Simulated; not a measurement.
Values are calculated unless marked as measured or tabulated.
Species: Bk59+. Configuration: [Kr] 4d2. Level of theory: non-relativistic Kohn-Sham, LDA (Slater exchange, Perdew-Wang correlation), spin-unpolarised, spherical densities, point nucleus; relativity is left out, which matters for an element this heavy (a radial shooting solver on a logarithmic mesh with Libxc functionals).

Normalised radial functions P(r) = r R(r), r in bohr:

| r | 2p | 4p |
|---|---|---|
| 0.0007413 | 0.0092 | 0.0029 |
| 0.001063 | 0.0186 | 0.0059 |
| 0.001511 | 0.0368 | 0.0116 |
| 0.002165 | 0.0732 | 0.0230 |
| 0.003104 | 0.1438 | 0.0452 |
| 0.004449 | 0.2769 | 0.0869 |
| 0.006326 | 0.5114 | 0.1600 |
| 0.009067 | 0.9212 | 0.2862 |
| 0.013 | 1.5686 | 0.4805 |
| 0.01863 | 2.4663 | 0.7313 |
| 0.02649 | 3.4426 | 0.9464 |
| 0.03796 | 4.1379 | 0.9223 |
| 0.05441 | 3.9778 | 0.3708 |
| 0.07799 | 2.7932 | -0.6850 |
| 0.1109 | 1.2925 | -1.3837 |
| 0.159 | 0.3199 | -0.5195 |
| 0.2278 | 0.0334 | 1.4952 |
| 0.3266 | 0.0010 | 2.1233 |
| 0.4643 | 0.0000 | 0.9749 |
| 0.6656 | 0.0000 | 0.1356 |
| 0.954 | 0.0000 | 0.0040 |

2p: eigenvalue -22398 eV, 0 radial nodes, <r> = 0.0548 bohr, 90 % of the charge inside 0.0882 bohr. 4p: eigenvalue -3913.4 eV, 2 radial nodes at r = 0.0625, 0.175 bohr, <r> = 0.301 bohr, 90 % of the charge inside 0.427 bohr.

The calculation behind this needed 0.08 s on one thread (processor not recorded).
